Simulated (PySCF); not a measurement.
Computed magnetic data of one metal complex (SC-NEVPT2 in the d shell, PySCF, with spin-orbit coupling):

| T / K | χT / cm³ K mol⁻¹ | μeff / μB |
| --- | --- | --- |
| 2 | 0.766 | 2.48 |
| 5 | 0.768 | 2.48 |
| 10 | 0.770 | 2.48 |
| 20 | 0.776 | 2.49 |
| 30 | 0.781 | 2.50 |
| 50 | 0.792 | 2.52 |
| 75 | 0.806 | 2.54 |
| 100 | 0.820 | 2.56 |
| 150 | 0.848 | 2.60 |
| 200 | 0.875 | 2.65 |
| 250 | 0.902 | 2.69 |
| 300 | 0.929 | 2.73 |

Powder magnetisation at 2 K: 0.34 μB at 0.5 T, 0.63 μB at 1 T, 1.05 μB at 2 T, 1.26 μB at 3 T, 1.39 μB at 5 T, 1.41 μB at 7 T.

Which of these complexes, all computed at model or optimised geometries, gave the data?
A. CuCl2 (d9, linear)
B. [Cu(NCH)6]2+ (d9, octahedral)
C. [MoF6]- (d1, octahedral)
D. [Ti(NH3)5]3+ (d1, trigonal bipyramidal)

A. CuCl2 (d9, linear) has NEVPT2: 2S+1 = 2, 2.73 μB at 300 K, 2.48 μB at 10 K, 1.41 μB at 7 T. The others: [Ti(NH3)5]3+ (d1, trigonal bipyramidal) has NEVPT2: 2S+1 = 2, 1.78 μB at 300 K, 1.65 μB at 10 K, 0.93 μB at 7 T; [Cu(NCH)6]2+ (d9, octahedral) has NEVPT2: 2S+1 = 2, 1.98 μB at 300 K, 1.94 μB at 10 K, 1.11 μB at 7 T; [MoF6]- (d1, octahedral) has NEVPT2: 2S+1 = 2, 0.97 μB at 300 K, 0.21 μB at 10 K, 0.01 μB at 7 T.

The d shell alone is too small an active space for [MoF6]- (an active orbital has only 0.63 squared overlap with the free ion's shell): its levels, fitted parameters, g values and moments show what this model gives and aren't sound predictions.

On CuCl2: No frequencies were computed for the optimised geometry. Ligand-hole states mix strongly into such Cu(II) halides; the d shell alone makes them too ionic, overstates g shifts and moments and can put the wrong state lowest; spectroscopy finds 2Πg lowest in linear CuCl2.

Timing: 4 timed runs behind this (inputs of 3 to 21 atoms) took 1.9 to 39 s of wall time each, on one thread of various Arm Neoverse and Intel Xeon processors. The hosts were shared with other jobs.
